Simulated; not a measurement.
```yaml
crystal:
  periodic: [false, false, false]
  atoms:
    - {symbol: C, position_ang: [4.139237, 0.375683, 0.195390]}
    - {symbol: C, position_ang: [2.908565, -0.511105, 0.101581]}
    - {symbol: C, position_ang: [1.609469, 0.287163, 0.070178]}
    - {symbol: C, position_ang: [0.429809, -0.658816, 0.105938]}
    - {symbol: N, position_ang: [-0.929865, -0.018150, 0.023652]}
    - {symbol: C, position_ang: [-1.087868, 0.987359, 1.102988]}
    - {symbol: C, position_ang: [-1.984077, -1.088679, 0.132227]}
    - {symbol: C, position_ang: [-3.241908, -0.533664, -0.507663]}
    - {symbol: C, position_ang: [-2.739983, 0.503432, -1.520052]}
    - {symbol: C, position_ang: [-1.237093, 0.566011, -1.340085]}
    - {symbol: H, position_ang: [4.197165, 1.085416, -0.648650]}
    - {symbol: H, position_ang: [5.067791, -0.217439, 0.197414]}
    - {symbol: H, position_ang: [4.117072, 0.961496, 1.128912]}
    - {symbol: H, position_ang: [2.968744, -1.157239, -0.793832]}
    - {symbol: H, position_ang: [2.873935, -1.174309, 0.983218]}
    - {symbol: H, position_ang: [1.579073, 0.929520, -0.828897]}
    - {symbol: H, position_ang: [1.595249, 0.936139, 0.960324]}
    - {symbol: H, position_ang: [0.451701, -1.215664, 1.057052]}
    - {symbol: H, position_ang: [0.447856, -1.361482, -0.755818]}
    - {symbol: H, position_ang: [-0.747897, 0.542865, 2.055862]}
    - {symbol: H, position_ang: [-2.145273, 1.291315, 1.134710]}
    - {symbol: H, position_ang: [-0.473328, 1.864306, 0.853606]}
    - {symbol: H, position_ang: [-1.603800, -1.908541, -0.526968]}
    - {symbol: H, position_ang: [-2.051990, -1.407251, 1.184123]}
    - {symbol: H, position_ang: [-3.930820, -0.095230, 0.233668]}
    - {symbol: H, position_ang: [-3.748368, -1.374061, -1.058342]}
    - {symbol: H, position_ang: [-2.942047, 0.102758, -2.557892]}
    - {symbol: H, position_ang: [-3.215693, 1.489163, -1.374809]}
    - {symbol: H, position_ang: [-0.784987, 1.570887, -1.403745]}
    - {symbol: H, position_ang: [-0.761291, -0.168450, -2.051159]}
    - {symbol: I, position_ang: [1.240642, -0.603442, 3.847038]}
basis:
  gaussian: {orbitals: def2-TZVP, initial_orbitals: start.molden}
total_charge: -1
magnetization: {spin_polarized: true, initial_magnetization: 1}
hamiltonian: {xc: pbe0, dispersion: d4}
scf: {omitted_lower_state_checks: [starts]}
output: {orbitals: {seedname: orbitals}}
```

The file start.molden holds the orbitals of an earlier run on this structure, at another level or in another basis.

```sh
$ dft run in.yaml --threads 4 --pin off --events-out ev --progress --plain --max-ram 6963MiB
```

Task: Does this run fit into the memory that it is given?

Result: No. It has 480 basis functions, and the program plans for 8 GiB where 7 GiB are given.

The PBE0-D4/def2-TZVP single point behind this (31 atoms in its input) lasted 14 s of wall time on 4 threads of Arm Neoverse V1. The host was shared, and the program was a development build.
